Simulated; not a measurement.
Reaction (ligand exchange at the Si–C bond): `BC(=C)[SiH2][SiH3]` + `[CH3][AlH][OH]` → `[CH3][AlH][O][SiH2][SiH3]` + `BC=C`

Computed with an electronic-structure code on PBE0-D4/def2-TZVP structures; ΔE is electronic, products minus reactants. CBS: MP2 limit from def2 TZ/QZ plus the TZ coupled-cluster correction, frozen cores. DFT in def2-TZVPP. Each species was taken in one conformer, which may not be the lowest.

`BC(=C)[SiH2][SiH3]`:

Z-matrix (Å, degrees):
```
Si
Si 1 2.342
C 1 1.872 2 110.1
H 1 1.492 2 109.5 3 121.2
H 1 1.490 2 108.8 3 -120.5
H 2 1.488 1 110.3 3 55.8
H 2 1.488 1 111.0 3 176.3
H 2 1.489 1 110.0 3 -63.6
C 3 1.345 1 121.0 2 111.7
B 3 1.542 1 121.2 2 -66.3
H 9 1.089 3 120.9 1 -178.9
H 9 1.089 3 123.2 1 0.9
H 10 1.199 3 119.1 1 -177.8
H 10 1.198 3 121.8 1 2.4
```

`[CH3][AlH][OH]`:

Cartesian coordinates in Å:
```
C 1.172 -0.404 -0.263
Al -0.668 -0.092 0.268
O -1.337 1.435 -0.069
H 1.804 -0.601 0.610
H 1.593 0.450 -0.797
H 1.254 -1.284 -0.909
H -1.582 -1.169 0.996
H -2.235 1.665 0.164
```

`[CH3][AlH][O][SiH2][SiH3]`:

Cartesian coordinates in Å:
```
C -1.623 -1.650 0.360
Al -2.063 0.223 0.096
O -0.800 1.325 -0.145
Si 0.758 1.770 -0.305
Si 2.193 -0.082 -0.143
H -2.510 -2.272 0.507
H -1.073 -2.049 -0.499
H -0.973 -1.782 1.231
H -3.523 0.830 0.087
H 0.962 2.433 -1.624
H 1.113 2.757 0.754
H 2.040 -0.756 1.177
H 1.885 -1.083 -1.203
H 3.615 0.336 -0.293
```

`BC=C`:

Cartesian coordinates in Å:
```
B -0.259 -1.160 -0.486
C -0.213 0.368 -0.356
C 0.384 0.943 0.695
H 0.250 -1.826 0.370
H -0.787 -1.702 -1.414
H -0.659 1.020 -1.105
H 0.845 0.336 1.470
H 0.440 2.021 0.827
```

```json
{"level": "PBE-D4", "ΔE (kJ/mol)": "-90.0"}
{"level": "CCSD/def2-TZVPP", "ΔE (kJ/mol)": "-106.8"}
```

Q: What does CCSD(T)/CBS give? (An estimate is asked.)

A: The calculation gave: -102.5 kJ/mol. The listed levels differ from it by 12.5, -4.3 kJ/mol.

Largest T1 diagnostic among the species: 0.013.

From PBE to PBE0 (25 % exact exchange), in def2-TZVPP and without D4, ΔE moves by −5.7 kJ/mol. In def2-TZVPP, CCSD(T) changes the Hartree–Fock value by +25.0 kJ/mol (the triples alone add +4.2 kJ/mol) and MP2 changes it by +27.5 kJ/mol.

CCSD(T)/CBS has its own doubt, a few kJ/mol and more with outer-core shells, so smaller differences from it don't rank the levels.

Wall times of runs on species here (8 to 14 atoms): PBE-D4/def2-TZVPP single point (4 runs), 2 to 4.3 s each on 2 to 4 threads; PBE0-D4/def2-TZVPP single point (4 runs), 2 to 6 s each on 2 to 4 threads; PBE0-D4/def2-TZVP relaxation (4 runs), 9 s to 2.1 min each on 2 to 4 threads; PBE0-D4/def2-TZVP vibrational analysis (2 runs), 58 to 98 s each on 2 threads; CCSD(T)/def2-TZVPP single point (4 runs), 16 s to 18 min each on 2 to 4 threads. The processor was Arm Neoverse V1 (where recorded). Some hosts were shared, and the program was a development build.
